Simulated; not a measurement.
Results of a calculation; reference values are marked as such.
Species: Fr12+. Configuration: [Xe] 4f14 5d7. Level of theory: scalar-relativistic Kohn-Sham, SCAN, spin-polarised, spherical densities, finite nucleus; open shells are filled with parallel spins first (spin-orbit coupling, left out, can overturn this in heavy ions); meta-GGA in the generalised Kohn-Sham scheme; Fermi nuclear charge, rms radius 5.6951 fm (a radial shooting solver on a logarithmic mesh with Libxc functionals).

Unscreened Slater integrals over Kohn-Sham orbitals (cm^-1). They are taken over the spin-up orbitals.

integral    value
F0(5d,5d)  207860
F2(5d,5d)  111540
F4(5d,5d)   76440
F0(5d,5p)  221450
F2(5d,5p)  117100
G1(5d,5p)  145880
G3(5d,5p)   92488
F0(5d,5s)  230080
G2(5d,5s)  103590
F0(5p,5p)  239160
F2(5p,5p)  130020
F0(5p,5s)  250990
G1(5p,5s)  168570
F0(5s,5s)  265640

Derived for the open shells (J is the average intra-shell exchange parameter used in DFT+U). 5d: Racah B = F2/49 - 5 F4/441 = 1410 cm^-1, C = 35 F4/441 = 6067 cm^-1, C/B = 4.30, F4/F2 = 0.685, J = (F2 + F4)/14 = 13430 cm^-1.

The run behind this needed 0.26 s of wall time on one thread (processor not recorded).
